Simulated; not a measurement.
Q: Coherent X-ray form factor from a spherical all-electron density. Calculated with a radial shooting solver on a logarithmic mesh with Libxc functionals: scalar-relativistic Kohn-Sham, BLYP, spin-polarised, spherical densities, finite nucleus; Fermi nuclear charge, rms radius of each element as measured or else 0.836 A^(1/3) + 0.57 fm.

sin(theta)/lambda (1/angstrom)  f0 (electrons)
0.05                                    43.952
0.1                                     43.807
0.15                                    43.567
0.2                                     43.236
0.25                                    42.815
0.3                                     42.310
0.4                                     41.067
0.5                                     39.557
0.6                                     37.836
0.8                                     34.004
1                                       30.041
1.25                                    25.475
1.5                                     21.720
2                                       16.755

The species is in the configuration that NIST lists as its ground one. Which atom or ion scatters so?

A: The francium ion Fr43+, [Kr] 4d8. Extrapolating in s^2 from the first two rows gives f0(0) = 44.0, near the electron count 44; among species with that count, the fall with angle is slower the higher Z, and the table is that of Z = 87; from so few rows the species is fixed only to a neighbour or two.

The run behind this took 0.2 s of wall time on one thread (processor not recorded).
